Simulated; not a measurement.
Fl, 114 electrons, occupied as [Rn] 5f14 6d10 7s1 7p2 6f1 (a chosen configuration; the ground configuration is not known). Calculated with a radial shooting solver on a logarithmic mesh with Libxc functionals: scalar-relativistic Kohn-Sham, PW91, spin-polarised, spherical densities, finite nucleus; open shells are filled with parallel spins first (spin-orbit coupling, left out, can overturn this in heavy ions); Fermi nuclear charge, rms radius 6.1 fm (estimated from 0.836 A^(1/3) + 0.57 fm).

Local quantities along the radius. ELF = 1/(1 + alpha^2) is the electron localisation function; alpha = (tau - tau_W)/tau_unif compares the Pauli kinetic energy density with that of the uniform gas (summed over spins); s = |grad rho|/(2 (3 pi^2)^(1/3) rho^(4/3)) is the reduced gradient; -r V(r) is the screened charge that the Kohn-Sham potential of spin up presents (atomic units); 4 pi r^2 rho is in e/bohr. tau is taken from the large components.

r (bohr)	ELF	alpha	s	-r V(r)	4 pi r^2 rho
0.0004402	1.000	0.009383	1.387	113.7	33.35
0.0006361	1.000	0.01210	1.167	113.5	49.24
0.000919	1.000	0.01634	0.9972	113.2	70.58
0.001328	0.999	0.02340	0.8746	112.8	97.59
0.001934	0.999	0.03665	0.7947	112.2	129.3
0.002794	0.996	0.06329	0.7584	111.4	159.4
0.004037	0.984	0.1257	0.7619	110.3	179.7
0.005833	0.921	0.2930	0.7949	108.8	180.6
0.008428	0.643	0.7452	0.7944	106.7	163.0
0.01218	0.343	1.383	0.5916	103.9	150.9
0.01774	0.475	1.051	0.3117	100.2	180.4
0.02562	0.739	0.5950	0.3278	95.48	232.7
0.03702	0.655	0.7260	0.4668	89.44	227.2
0.05349	0.348	1.369	0.3492	81.97	189.8
0.07729	0.619	0.7850	0.2076	73.13	231.1
0.1117	0.583	0.8465	0.4036	62.95	209.7
0.1626	0.399	1.227	0.1885	51.65	167.9
0.235	0.699	0.6555	0.3295	40.51	176.7
0.3395	0.303	1.518	0.4372	30.07	85.66
0.4906	0.636	0.7561	0.2436	20.85	80.35
0.7088	0.483	1.034	0.4674	13.18	48.88
1.024	0.516	0.9681	0.4451	7.846	25.59
1.48	0.541	0.9211	0.6312	4.505	12.61
2.155	0.402	1.219	0.9235	2.719	4.285
3.114	0.439	1.130	1.326	1.873	1.264
4.499	0.280	1.604	2.607	1.286	0.2579
6.5	0.002	22.46	4.291	1.115	0.03107
9.391	0.004	16.36	0.5996	0.8048	0.03283
13.57	0.022	6.697	0.2758	0.8254	0.08073
19.76	0.020	7.062	2.426	0.6237	0.05118
28.55	0.002	24.45	6.501	0.4874	0.005498

On this mesh the ELF has minima near r = 0.012, 0.053, 0.13, 0.34, 0.85 bohr, which separate the shells, and maxima near 0.031 (0.75), 0.093 (0.69), 0.23 (0.70), 0.49 (0.64), 1.2 (0.58), 3.1 (0.44).

Time and hardware: the run behind this took 0.5 s of wall time on one thread of Arm Neoverse V2. The host was shared, so the time is rough.
